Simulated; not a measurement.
The iridium ion Ir74+, configuration [He] 3s1 (not the ground configuration).

Calculated with a radial shooting solver on a logarithmic mesh with Libxc functionals: Dirac Kohn-Sham, PBEsol, spin-unpolarised, spherical densities, finite nucleus; Fermi nuclear charge, rms radius 5.4032 fm.

Energy parts (hartree):
total: -6772.4048
kinetic: 8163.4616
electron-nucleus: -15010.0139
Hartree: 129.6249
exchange-correlation: -55.4774

Orbitals (lengths in bohr, moments of r in powers of bohr; <r^-3> diverges for s and p1/2; r(max) is where P^2 peaks; r(90%) holds 90 % of the orbital's charge):
\begin{tabular}{lrrrrrr}
orbital & occ. & eigenvalue (hartree) & <1/r> & r(max) & r(90%) & <r^-3> \\ \hline
1s1/2 & 2 & -3158.703 & 92.46 & 0.01080 & 0.0317 & - \\
2s1/2 & 0 & -791.4491 & 23.86 & 0.06056 & 0.108 & - \\
2p1/2 & 0 & -785.6261 & 23.77 & 0.04420 & 0.0937 & - \\
2p3/2 & 0 & -717.0333 & 19.65 & 0.05087 & 0.103 & 21510 \\
3s1/2 & 1 & -341.2327 & 10.06 & 0.1568 & 0.237 & - \\
3d3/2 & 0 & -317.7399 & 8.766 & 0.1151 & 0.204 & 1340 \\
3d5/2 & 0 & -312.2489 & 8.463 & 0.1185 & 0.208 & 1107 \\
4f5/2 & 0 & -175.2915 & 4.785 & 0.2092 & 0.342 & 170.4 \\
4f7/2 & 0 & -174.1747 & 4.725 & 0.2115 & 0.345 & 161.4 \\
\end{tabular}

The highest occupied level is 3s1/2 at -9285.4 eV. The configuration is held as typed, so some empty levels lie below it. The density falls to 0.001 e/bohr^3 at r = 0.45 bohr. Summed over all electrons, <r^2> = 0.03103 bohr^2, which gives a Langevin (diamagnetic) susceptibility term of -0.0246 x 10^-6 cm^3/mol.

Timing: the calculation behind this needed 0.05 s of wall time on one thread (processor not recorded).
